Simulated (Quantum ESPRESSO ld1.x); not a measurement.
Results of a calculation; reference values are marked as such.
ld1.x (Quantum ESPRESSO 7.5) input

```
 &input
    atom='Fm',
    iswitch=1,
    rel=0,
    dft='PZ',
    config='[Rn] 5f8',
    verbosity='high',
    prefix='ld1',
    max_out_wfc=37,
    file_charge='ld1.rho',
 /
```

It prints (banner and zero overlaps left out):

```
     Program LD1 v.7.5 starts

     --------------------------- All-electron run ----------------------------

     atomic number is100.00
     dft =PZ   lsd =0 sic =0 latt =0  beta=0.20 tr2=1.0E-14
     Exchange-correlation= PZ
                           (   1   1   0   0   0   0   0)
     mesh =2027 r(mesh) =  99.76624 a.u. xmin = -7.00 dx = 0.00800
     1 Ry =  13.60569312 eV

     n l     nl                  e(Ry)          e(Ha)          e(eV)
     1 0     1S 1( 2.00)   -8781.452990968   -4390.726495484-119477.7545691
     2 0     2S 1( 2.00)   -1554.590187484    -777.295093742 -21151.2770229
     2 1     2P 1( 6.00)   -1508.904471042    -754.452235521 -20529.6911849
     3 0     3S 1( 2.00)    -407.354840355    -203.677420178  -5542.3449500
     3 1     3P 1( 6.00)    -384.514474794    -192.257237397  -5231.5859454
     4 0     4S 1( 2.00)    -111.848846111     -55.924423055  -1521.7810763
     4 1     4P 1( 6.00)    -100.981292574     -50.490646287  -1373.9204779
     3 2     3D 1(10.00)    -341.695710512    -170.847855256  -4649.0069787
     5 0     5S 1( 2.00)     -29.438300231     -14.719150116   -400.5284790
     5 1     5P 1( 6.00)     -24.970505972     -12.485252986   -339.7410414
     4 2     4D 1(10.00)     -80.592176568     -40.296088284  -1096.5124225
     6 0     6S 1( 2.00)      -8.384614642      -4.192307321   -114.0784938
     5 2     5D 1(10.00)     -16.994372482      -8.497186241   -231.2202168
     4 3     4F 1(14.00)     -52.073306283     -26.036653142   -708.4934252
     6 1     6P 1( 6.00)      -6.961076683      -3.480538341    -94.7102732
     5 3     5F 1( 8.00)      -7.355837038      -3.677918519   -100.0812614

     final scf error:  7.7E-15 reached in  21 iterations

     Etot =  -62533.795355 Ry,  -31266.897677 Ha, -850815.629413 eV

     Ekin =   62518.350470 Ry,   31259.175235 Ha,  850605.491056 eV
     Encl = -147809.485772 Ry,  -73904.742886 Ha,-2011050.504077 eV
     Eh   =   23727.061925 Ry,   11863.530963 Ha,  322823.123265 eV
     Exc  =    -969.721979 Ry,    -484.860989 Ha,  -13193.739657 eV

     normalization and overlap integrals

     s(1S/1S) =  1.000000  <r> =   0.0151  <r2> =    0.0003  r(max) =   0.0101
     s(2S/2S) =  1.000000  <r> =   0.0631  <r2> =    0.0047  r(max) =   0.0541
     s(2P/2P) =  1.000000  <r> =   0.0531  <r2> =    0.0034  r(max) =   0.0419
     s(3S/3S) =  1.000000  <r> =   0.1560  <r2> =    0.0277  r(max) =   0.1459
     s(3P/3P) =  1.000000  <r> =   0.1476  <r2> =    0.0252  r(max) =   0.1368
     s(4S/4S) =  1.000000  <r> =   0.3281  <r2> =    0.1209  r(max) =   0.3144
     s(4P/4P) =  1.000000  <r> =   0.3261  <r2> =    0.1203  r(max) =   0.3094
     s(3D/3D) =  1.000000  <r> =   0.1274  <r2> =    0.0189  r(max) =   0.1059
     s(5S/5S) =  1.000000  <r> =   0.6582  <r2> =    0.4834  r(max) =   0.6305
     s(5P/5P) =  1.000000  <r> =   0.6799  <r2> =    0.5179  r(max) =   0.6459
     s(4D/4D) =  1.000000  <r> =   0.3192  <r2> =    0.1168  r(max) =   0.2973
     s(6S/6S) =  1.000000  <r> =   1.3859  <r2> =    2.1304  r(max) =   1.2954
     s(5D/5D) =  1.000000  <r> =   0.7356  <r2> =    0.6123  r(max) =   0.6776
     s(4F/4F) =  1.000000  <r> =   0.3002  <r2> =    0.1043  r(max) =   0.2473
     s(6P/6P) =  1.000000  <r> =   1.4996  <r2> =    2.4993  r(max) =   1.3921
     s(5F/5F) =  1.000000  <r> =   0.9142  <r2> =    0.9741  r(max) =   0.7701

     ------------------------ End of All-electron run ------------------------
```

Run on one thread of a shared host, so times are rough (Intel(R) Xeon(R) Processor @ 2.60GHz): 0.57 s of CPU time, 0.61 s wall, 21 iterations on 2027 mesh points.
